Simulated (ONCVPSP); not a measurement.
**Scattering properties, ONCV potential for Am (Z = 95)**

americium, optimised norm-conserving Vanderbilt (ONCV), made with ONCVPSP 4.0.1 (LDA (Perdew-Wang 92), fully relativistic). Core [Xe] 4f14 5d10, reference 5f7 6s2 6p6 7s2. Waves: 6s+7s: rc 2.30 bohr, ncon 4, nbas 8, qcut 5.7 1/bohr, 2 projectors; 6p: rc 2.00 bohr, ncon 3, nbas 6, qcut 4.7 1/bohr, 2 projectors, debl 2.2 Ha; d scattering state at 0.14 Ha: rc 2.50 bohr, ncon 5, nbas 9, qcut 4.2 1/bohr, 2 projectors, debl 1.2 Ha; 5f: rc 1.30 bohr, ncon 4, nbas 9, qcut 15.9 1/bohr, 1 projector. Local part: polynomial inside 0.85 bohr (lpopt 5, dvloc0 2 Ha). Core correction: Teter function, fcfact 2.25, rcfact 1.5.

Open shells are filled in proportion to 2j + 1.

In the d channel the program set the typed energies aside and used 0.050, 1.250 Ha (j = l + 1/2; the other j can differ).

The phase is arctan(r·R′/R) of the radial function R(r), unwrapped; energies in Ha, scanned from -3 to 5 Ha. A pole is an energy at which the radial function vanishes at the test radius. The pseudo phase is shifted by a multiple of π to meet the all-electron one at the reference energy, and phase errors are pseudo minus all-electron; the curves can meet again beyond the range given. Levels narrower than the energy grid can be missing from the lists of poles. Where the grid stepped over a known ghost or core level, its pole and its step of π were put in at the level’s energy.

```csv
channel,radius (bohr),reference energy (Ha),"poles, all-electron","poles, pseudo",unbroken range about the reference energy with phases within 0.05 rad,phase error 1 Ha above the reference energy (rad)
s,2.34,-0.15,"-1.69, 3.33","-1.69, 2.71, 3.87",below 2.7,-0.004
p3/2,2.03,-0.75,0.49,0.49,below 3.3,-0.000
p1/2,2.03,-1.15,-0.38,-0.38,the whole range,-0.000
d5/2,2.54,0.05,1.00,"-2.37, 1.00",-2.4 to 2.7,-0.000
d3/2,2.54,0.05,0.89,"-1.90, 0.89",above -1.9,-0.000
f7/2,1.32,-0.08,2.08,2.06,the whole range,-0.000
f5/2,1.32,-0.12,1.94,1.93,the whole range,-0.000
```

Note: ghosts flagged at negative energy: s at -558.8 eV, p3/2 at -253.6 eV, d5/2 at -64.6 eV, p1/2 at -185.3 eV, d3/2 at -51.7 eV; GHOST(+) flagged for s at 80.3 eV. A true bound ghost makes a file unfit for plane-wave use.

Phases in the s channel:

```csv
E (Ha),all-electron,pseudo
-2.98,1.263,1.263
-2.54,1.136,1.136
-2.10,-0.054,-0.055
-1.66,-1.589,-1.589
-1.22,-1.761,-1.762
-0.78,-1.882,-1.882
-0.34,-2.057,-2.057
0.10,-2.466,-2.466
0.54,-3.484,-3.487
0.98,-4.185,-4.190
1.42,-4.432,-4.438
1.86,-4.547,-4.556
2.30,-4.615,-4.633
2.74,-4.663,-4.723
3.18,-4.700,-7.731
3.62,-4.734,-7.830
4.06,-4.767,-7.870
4.50,-4.804,-7.904
4.94,-4.852,-7.939
```

The phases are scanned on a grid, which can step over a narrow ghost, so a range of agreement may be shorter than given.

Time and hardware: the ONCVPSP run behind this needed 8.7 s (wall time) on one thread (processor not recorded).
